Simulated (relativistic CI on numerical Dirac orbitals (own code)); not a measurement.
# Sensitivity of the levels of Mt⁷⁹⁺ to α and to the nuclear radius

Computed by Dirac-Coulomb-Breit CI, separate exchange-only KLI orbitals for each configuration, derivatives by finite differences, unscaled Slater integrals, QED left out (own radial code, finite nucleus).

Configurations in the expansion (outside the closed core [Ar] 3d10): 4s², 4s4p, 4p², 4s4d, 4s4f, 4d², 4f², 4p4d. Levels of other configurations are missing.

With x = (α/α₀)² − 1 an excitation energy changes as ω = ω₀ + qx; K = 2q/ω₀ is the relative enhancement. Terms are leading LS components, so labels can repeat. The field-shift factor is F = δν/δ⟨r²⟩ for the transition from the lowest level.

Lowest level 4s² ¹S0.

| Level | ω₀ (cm⁻¹) | q (cm⁻¹) | K | F (GHz/fm²) |
| --- | --- | --- | --- | --- |
| 4s4p ³P°0 | 1486255 | 384200 | 0.517 | -67900 |
| 4s4p ³P°1 | 1607534 | 417500 | 0.519 | -68100 |
| 4p² ³P0 | 3358192 | 863600 | 0.514 | -136000 |
| 4s4p ³P°2 | 8177304 | 1.159e+07 | 2.83 | -85800 |
| 4s4p ¹P°1 | 8408598 | 1.155e+07 | 2.75 | -85500 |
| 4p² ³P1 | 9941557 | 1.2e+07 | 2.41 | -154000 |
| 4p² ¹D2 | 9956107 | 1.199e+07 | 2.41 | -151000 |
| 4s4d ³D1 | 10526102 | 1.18e+07 | 2.24 | -85400 |
| 4s4d ³D2 | 10611977 | 1.182e+07 | 2.23 | -88100 |
| 4s4d ³D3 | 11751676 | 1.312e+07 | 2.23 | -85100 |
| 4s4d ¹D2 | 11871823 | 1.312e+07 | 2.21 | -85900 |
| 4p4d ³F°2 | 12086458 | 1.222e+07 | 2.02 | -154000 |
| 4p4d ³D°1 | 12346329 | 1.223e+07 | 1.98 | -154000 |
| 4p4d ³P°2 | 13454538 | 1.355e+07 | 2.01 | -154000 |
| 4p4d ³F°3 | 13464449 | 1.355e+07 | 2.01 | -152000 |
| 4s4f ³F°2 | 14099254 | 1.308e+07 | 1.86 | -84700 |
| 4s4f ³F°3 | 14124350 | 1.311e+07 | 1.86 | -84900 |
| 4s4f ³F°4 | 14483051 | 1.346e+07 | 1.86 | -84500 |
| 4s4f ¹F°3 | 14558223 | 1.349e+07 | 1.85 | -86000 |
| 4p² ³P2 | 16656337 | 2.315e+07 | 2.78 | -172000 |
| 4p² ¹S0 | 16778788 | 2.316e+07 | 2.76 | -172000 |
| 4p4d ³D°2 | 18880410 | 2.339e+07 | 2.48 | -172000 |
| 4p4d ³P°0 | 18927677 | 2.34e+07 | 2.47 | -172000 |

At this charge energies of transitions that change n are usually good to better than 1 %, and those within a shell (Δn = 0) to a few per cent.
